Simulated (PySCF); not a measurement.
A side-by-side comparison of computed properties.

First species: C7H12SSi.
SMILES: `C#C/C(CC)=C(\C)S[SiH3]`

Second species: C4H6Cl (charge +1).
SMILES: `C=C[CH+]CCl`

Levels: wB97X-D/def2-SVPD for HOMO energy, LUMO energy, HOMO–LUMO gap, static isotropic polarisability and electronic spatial extent ⟨r²⟩ about the centre of nuclear charge; TDDFT wB97X-D/def2-SVPD for lowest singlet excitation; TDA wB97X-D/def2-SVPD for lowest triplet excitation (Tamm–Dancoff); ΔSCF wB97X-D/def2-SVPD for vertical ionisation energy; PBE0-D3(BJ)/def2-SVP for rotational constant A and rotational constant C. Geometries: PBE0-D3(BJ)/def2-SVP. Each species is one conformer at its optimised geometry, gas phase, non-relativistic unless stated. Electronic properties by PySCF.

Dipoles, sizes and rotational constants follow the conformer. The torsions of the flexible species, by atom-mapped SMILES:
- `[CH:1]#[C:2]/[C:3]([CH2:4][CH3:5])=[C:6](\[CH3:7])[S:8][SiH3:9]`: C2–C3–C4–C5 83°, C3–C6–S8–Si9 -141°
- `[CH2:1]=[CH:2][CH+:3][CH2:4][Cl:5]`: C1–C2–C3–C4 179°, C2–C3–C4–Cl5 97°

Values for the first species:

* HOMO energy: -8.06 eV
* LUMO energy: 0.73 eV
* HOMO–LUMO gap: 8.79 eV
* Lowest singlet excitation: 5.00 eV
* Lowest triplet excitation (Tamm–Dancoff): 3.19 eV
* Static isotropic polarisability: 139.9 au
* Vertical ionisation energy: 8.03 eV
* Electronic spatial extent ⟨r²⟩ about the centre of nuclear charge: 2116 bohr²
* Rotational constant A: 1.850 GHz
* Rotational constant C: 0.546 GHz

Problem. Estimate the same properties for the second species, and the change in each.

Solution. 
```json
{"property": "HOMO energy", "first": "-8.06 eV", "second": "-15.65 eV", "second less first": "-7.59 eV"}
{"property": "LUMO energy", "first": "0.73 eV", "second": "-7.39 eV", "second less first": "-8.12 eV"}
{"property": "HOMO–LUMO gap", "first": "8.79 eV", "second": "8.26 eV", "second less first": "-0.53 eV"}
{"property": "lowest singlet excitation", "first": "5.00 eV", "second": "4.06 eV", "second less first": "-0.94 eV"}
{"property": "lowest triplet excitation (Tamm–Dancoff)", "first": "3.19 eV", "second": "2.58 eV", "second less first": "-0.61 eV"}
{"property": "static isotropic polarisability", "first": "139.9 au", "second": "65.0 au", "second less first": "-74.9 au"}
{"property": "vertical ionisation energy", "first": "8.03 eV", "second": "16.02 eV", "second less first": "+7.99 eV"}
{"property": "electronic spatial extent ⟨r²⟩ about the centre of nuclear charge", "first": "2116 bohr²", "second": "624 bohr²", "second less first": "-1492 bohr²"}
{"property": "rotational constant A", "first": "1.850 GHz", "second": "10.540 GHz", "second less first": "+8.690 GHz"}
{"property": "rotational constant C", "first": "0.546 GHz", "second": "1.876 GHz", "second less first": "+1.330 GHz"}
```

On the first: The vertical singlet–triplet gap S1 − T1 is 1.81 eV (TDDFT singlet less Tamm–Dancoff triplet; S1: HOMO→LUMO, weight 0.91; T1: HOMO→LUMO, weight 0.88). The principal polarisabilities are 98.7, 127.5 and 193.7 au; their mean is the isotropic value.

On the second: The polarisability is 9.64 Å³ as a volume (1 au = 0.148185 Å³), or 1.41 au for each of the 46 electrons. The ΔSCF ionisation energy exceeds −ε(HOMO) by 0.37 eV with wB97X-D.

Wall times with 11 to 21 atoms in the input: PBE0-D3(BJ)/def2-SVP geometry optimisation (2 runs), 24 s to 3.5 min each; TDDFT wB97X-D/def2-SVPD (2 runs), 61 s to 4.4 min each. They ran on one thread of AMD EPYC 7R43 (where recorded). The times give a sense of scale, and aren't a controlled comparison. Some hosts were shared, so the times are rough.
